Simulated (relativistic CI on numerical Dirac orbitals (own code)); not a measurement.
## Md LXVII: sensitivity of the levels to the model

Base calculation: Dirac-Coulomb-Breit CI, KLI orbitals optimised for each configuration, a model potential for QED, unscaled Slater integrals.

CI space (outside the closed core [Ar] 3d10): 4s²4p⁵, 4s²4p⁴4d, 4s4p⁶, 4s²4p⁴4f, 4s4p⁵4d, 4s4p⁵4f, 4s²4p³4d4f, 4s4p⁴4d², 4p⁶4d, 4p⁶4f, 4s4p⁴4f², 4p⁵4d², 4p⁴4d³, 4p⁴4d²4f. Double excitations out of closed p, d and f shells are left out; levels of such configurations are missing from the list, as are those of other unlisted configurations, and high levels can miss mixing partners.

Variants: (1) valence Slater integrals scaled by 0.9; (2) Breit term removed; (3) one mean potential for all configurations. Shifts of the energy above 4s²4p⁵ ²P°3/2, in eV, for the lowest level and the first level of each name with at least 55 % of one term (blank where a level changes its place among those of its configuration and J or its character, or is not in the variant):

```
           Level     Base    Δ(1)    Δ(2)    Δ(3)
   4s²4p⁵ ²P°3/2    0.000   0.000   0.000   0.000
  4s²4p⁴4d ²D3/2  269.410  -0.436  +1.037  -0.119
  4s²4p⁴4d ⁴F9/2  349.585  +1.266  +3.110  -0.121
  4s²4p⁴4d ²P1/2  356.478  +0.801  +2.831  -0.120
  4s²4p⁴4d ²D5/2  370.362  -0.708  +2.721  -0.120
   4s²4p⁵ ²P°1/2  511.101  +0.302  +4.930  -0.001
 4s²4p⁴4f ⁴D°1/2  656.444  +0.236  +3.715  -0.402
4s²4p⁴4f ⁴G°11/2  685.029  +0.276  +5.245  -0.412
 4s²4p⁴4f ²F°7/2  693.932  -0.651  +4.904  -0.424
     4s4p⁶ ²S1/2  697.950  +2.837  +1.712  -0.001
  4s²4p⁴4d ⁴D1/2  750.394  +2.736  +6.047  -0.128
  4s²4p⁴4d ²G7/2  764.861  +1.234  +6.530  -0.128
  4s²4p⁴4d ²G9/2  863.878  +1.181  +8.200  -0.130
  4s4p⁵4d ⁴P°1/2  944.955  +2.561  +2.061  -0.120
```

At this charge energies of transitions that change n are usually good to better than 1 %, and those within a shell (Δn = 0) to a few per cent.

Ionisation energy from the two ground configurations alone: base 4799.42 eV; Breit term removed 4805.23 eV. The NIST ASD value (theoretical) is 4800 eV.

LS names give the leading component of a level, which can be under half, so a name can repeat, a term be missing and a line seem to break the LS rules.

Time and hardware: 4 timed runs behind this took 2.1 to 2.5 s of wall time each, on one thread of Arm Neoverse N1. The hosts were shared with other jobs.
